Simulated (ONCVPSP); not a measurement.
Before and after: ONCV potential for plutonium (Pu)

* Element: Pu (Z = 94)
* Generator: ONCVPSP 4.0.1
* Type: optimised norm-conserving Vanderbilt (ONCV)
* Functional: PBEsol
* Relativity: scalar-relativistic
* Frozen core: [Xe] 4f14 5d10
* Valence charge: 16
* Reference configuration: 5f6 6s2 6p6 7s2
* Partial waves: 6s+7s: rc 2.50 bohr, ncon 5, nbas 8, qcut 5.1 1/bohr, 2 projectors; 6p: rc 2.05 bohr, ncon 4, nbas 7, qcut 4.3 1/bohr, 2 projectors, debl 2.8 Ha; d scattering state at 0.42 Ha: rc 2.55 bohr, ncon 4, nbas 8, qcut 4.4 1/bohr, 2 projectors, debl 3.3 Ha; 5f: rc 1.40 bohr, ncon 4, nbas 8, qcut 11.3 1/bohr, 1 projector
* Local potential: polynomial inside 1.00 bohr (lpopt 5, dvloc0 -1 Ha)
* Core correction: Teter function fitted to the true core (icmod 2), fcfact 0.25

In the d channel the program set the typed energies aside and used 0.050, 3.350 Ha.

Change: s: nproj 4.

Cutoffs: the cutoffs (Ha) at which the residual kinetic energy of the hardest occupied pseudo-wave falls to 1 and 0.1 mHa per electron; they do not see the model core or the augmentation charge, which bear on the density cutoff. Errors are all-electron minus pseudo energies relative to the spin-unpolarised reference configuration.

Problem. What does the change do?

Solution. The potential gets neither clearly harder nor softer (51 Ha and 58 Ha → 51 Ha and 58 Ha); both files keep a bound ghost (p, s); the errors of the 3 common tests hardly move; the range in which the s phases agree widens (upper end 3.4 → at the end of the scan).

| quantity | base | changed |
| --- | --- | --- |
| cutoff, loose | 51 Ha | 51 Ha |
| cutoff, tight | 58 Ha | 58 Ha |
| bound ghosts | s, p | s, p |
| GHOST(+) flags under 300 eV | d at 30.3 eV | d at 30.3 eV, s at 282.5 eV |
| tests with a reliable result | 3 of 4 | 3 of 4 |
| error for 5f6 6s2 6p6 7s1, meV [ΔE 6.36 eV] | -4.4 | -4.3 |
| error for 5f6 6s2 6p6 7s0, meV [ΔE 18.01 eV] | -12 | -12 |
| error for 5f6 6s2 6p6 7s1.5, meV [ΔE 2.55 eV] | -1.3 | -1.3 |
| s: phases at 2.54 bohr within 0.05 rad from the reference energy up to (Ha; the scan ends near 5) | 3.4 | to the end of the scan |
| p: phases at 2.09 bohr within 0.05 rad from the reference energy up to (Ha; the scan ends near 5) | to the end of the scan | to the end of the scan |
| d: phases at 2.59 bohr within 0.05 rad from the reference energy up to (Ha; the scan ends near 5) | 1.1 | 1.1 |
| f: phases at 1.42 bohr within 0.05 rad from the reference energy up to (Ha; the scan ends near 5) | 4.6 | 4.6 |
| rms error of d²Exc/dni dnj with the model core, mHa | 1.30 | 1.30 |

 A true bound ghost makes a file unfit for plane-wave use even where its test errors are small: the radial tests pick states by their node count and pass the ghost by.

The phases are scanned on a grid, which can step over a narrow ghost, so a range of agreement may be shorter than given.

Run times: of two timed runs behind this, the shorter took 8.5 s of wall time and the longer 9.7 s, on one thread (processor not recorded).
